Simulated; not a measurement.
# Ligand exchange: InH2Cl + NaNH2 → InH2(NH2) + NaCl

Species: InH2Cl `[Cl][InH2]`, singlet; NaNH2 `[NH2][Na]`, singlet; InH2(NH2), singlet; NaCl, singlet. The partners trade Cl for NH2: In–Cl and Na–NH2 bonds give way to In–NH2 and Na–Cl.

Shapes, held fixed at every level: PBE0-D4/def2-TZVP. Programs: an electronic-structure code. The zero-point and thermal change to 298 K, harmonic and unscaled (PBE0-D4/def2-TZVP), is +5.1 kJ/mol.

Q: Estimate ΔH(298 K) of this reaction.

A: The highest level, CCSD(T)/def2-TZVPP, gives ΔH(298 K) = -109.6 kJ/mol; the levels span -111.8 to -99.2. The column of differences is taken from that level and isn't an error. No measured value is set beside it here. For atoms past krypton def2 sets carry core potentials with scalar relativity. Outer-core shells of In, Na are correlated, in sets that cover them unevenly. Core time is wall time times threads, on shared x86 and Arm servers, and rough.

```tsv
level	kind	ΔH(298 K) (kJ/mol)	less CCSD(T)/def2-TZVPP	core time (sum over the molecules)
PBE-D4/def2-TZVPP	GGA	-99.2	+10.4	8 s
r2SCAN0-D4/def2-TZVPP	global hybrid	-111.8	-2.2	14 s
wB97X-V/def2-TZVPP	range-separated hybrid	-111.0	-1.4	23 s
B2PLYP/def2-TZVPP	double hybrid	-106.5	+3.1	14 s
MP2/def2-TZVPP	perturbation theory	-109.4	+0.2	–
CCSD/def2-TZVPP	coupled cluster or CI	-111.2	-1.6	–
CCSD(T)/def2-TZVPP	coupled cluster or CI	-109.6	0.0	33 s
```

Run times: 24 timed runs behind this (inputs of 2 to 6 atoms) took 0.5 to 35 s of wall time each (median 1.6 s), on 2 to 4 threads of Arm Neoverse V1 (where recorded). For example: PBE-D4/def2-TZVPP single point (4 runs), 0.5 to 1.6 s each; PBE0-D4/def2-TZVP vibrational analysis (4 runs), 4.3 to 35 s each. Each time covers all that its run computed. Some hosts were shared, and the program was a development build.
